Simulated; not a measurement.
Reactions of C$_{3}$H$_{5}$FZn, SMILES `CC(F)=[CH][ZnH]`.

Computed with an electronic-structure code on PBE0-D4/def2-TZVP structures; ΔE is electronic, products minus reactants. CBS: MP2 limit from def2 TZ/QZ plus the TZ coupled-cluster correction, frozen cores. This one scheme is used for every species. Double bonds are as drawn, so ΔE can hold a change between cis and trans. For Ga outer-core shells are correlated without core-valence functions, which leaves a few kJ/mol of doubt a bond. Scalar relativity is left out up to krypton. One conformer a species, not always the lowest.

| reaction | MP2/CBS(def2) (kcal/mol) |
| --- | --- |
| `C/C(F)=[CH]\[ZnH]` + H–F → `C/C(F)=C\F` + `[ZnH2]` | 30.4 |
| `C/C(F)=[CH]\[ZnH]` + `O[SiH2]F` → `F[SiH2][O][ZnH]` + `C=C(C)F` | -19.8 |
| `C/C(F)=[CH]\[ZnH]` + `[SH][GaH2]` → `[ZnH][S][GaH2]` + `C=C(C)F` | -26.9 |
| `C/C(F)=[CH]\[ZnH]` + `NC[SiH3]` → `N[CH]([SiH3])[ZnH]` + `C=C(C)F` | 6.8 |
| `C/C(F)=[CH]\[ZnH]` + `CCO` → `C[CH2][ZnH]` + `C/C(F)=C\O` | 9.8 |

Question: Give the CCSD(T)/CBS values in the same order. (Estimate.)

Answer: The calculation gave: 26.0, -20.7, -27.0, 6.4, 9.3 kcal/mol.

Largest T1 diagnostic: 0.016, for `[ZnH2]`.

Wall times of runs on species here (2 to 11 atoms): PBE0-D4/def2-TZVP relaxation (14 runs), 0.76 to 41 s each; PBE0-D4/def2-TZVP vibrational analysis (11 runs), 1.2 s to 1.8 min each. They ran on 2 to 4 threads of various AMD EPYC, Arm Neoverse and Intel Xeon processors (where recorded). Some hosts were shared, and the program was a development build.
